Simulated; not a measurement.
Ionisation ladder of molybdenum, from Mo to Mo21+. Each ion is in the ground configuration listed by NIST, and IE = E(next ion) - E(this ion). All-electron calculation, Dirac Kohn-Sham, exchange-only PBE, spin-unpolarised, spherical densities, finite nucleus; open shells fill j = l - 1/2 first; Fermi nuclear charge, rms radius 4.4091 fm. Program: a radial shooting solver on a logarithmic mesh with Libxc functionals.

species,configuration,E (hartree),"IE, Delta-SCF (eV)","IE, NIST (eV)",kind,error (eV)
Mo,[Kr] 4d5 5s1,-4047.05712,6.375,7.092,exp.,-0.717
Mo+,[Kr] 4d5,-4046.82283,14.387,16.2,semi-emp.,-1.773
Mo2+,[Kr] 4d4,-4046.29411,25.779,27.1,semi-emp.,-1.351
Mo3+,[Kr] 4d3,-4045.34675,38.486,40.3,semi-emp.,-1.844
Mo4+,[Kr] 4d2,-4043.93241,52.432,54.42,semi-emp.,-1.985
Mo5+,[Kr] 4d1,-4042.00555,67.439,68.827,exp.,-1.388
Mo6+,[Kr],-4039.52721,124.16,125.64,semi-emp.,-1.5
Mo7+,[Ar] 3d10 4s2 4p5,-4034.96427,143.37,144,exp.,-0.2
Mo8+,[Ar] 3d10 4s2 4p4,-4029.69543,163.14,164.1,exp.,-1.0
Mo9+,[Ar] 3d10 4s2 4p3,-4023.70002,183.43,186,semi-emp.,-2.9
Mo10+,[Ar] 3d10 4s2 4p2,-4016.95907,207.93,209,theory,-1.4
Mo11+,[Ar] 3d10 4s2 4p1,-4009.31791,229.49,230.3,semi-emp.,-0.8
Mo12+,[Ar] 3d10 4s2,-4000.88438,280.27,279.1,semi-emp.,+1.2
Mo13+,[Ar] 3d10 4s1,-3990.58456,303.72,302.60,exp.,+1.1
Mo14+,[Ar] 3d10,-3979.42305,540.70,544.0,semi-emp.,-3.3
Mo15+,[Ar] 3d9,-3959.55282,593.66,591,theory,+2.7
Mo16+,[Ar] 3d8,-3937.73637,648.28,646,theory,+2.3
Mo17+,[Ar] 3d7,-3913.91241,704.55,702,theory,+2.5
Mo18+,[Ar] 3d6,-3888.02086,762.41,758,theory,+4.4
Mo19+,[Ar] 3d5,-3860.00269,821.86,829,theory,-7.1
Mo20+,[Ar] 3d4,-3829.80000,887.47,890,theory,-2.5
Mo21+,[Ar] 3d3,-3797.18601,950.35,953,theory,-2.7

Reference values: NIST Atomic Spectra Database (exp. = measured, semi-emp. = semi-empirical, theory = theoretical value adopted there). Errors are taken from the NIST values before rounding. The ionisation energy per charge of the ion left behind rises most, in proportion, at Mo14+ ([Ar] 3d10), from 21.694 to 36.046 eV. Against the entries that are not theoretical the mean signed error is -2.9 % and the largest -11.0 %. Spin polarisation and multiplet splitting are left out, so open shells lie too high by an amount that depends on their filling.

Beside tabulated values, note that spin-unpolarised runs miss the spin-polarisation part of the exchange energy of open shells.

Time and hardware: 23 timed runs behind this needed 0.06 to 0.12 s of wall time each (median 0.08 s), on one thread (processor not recorded).
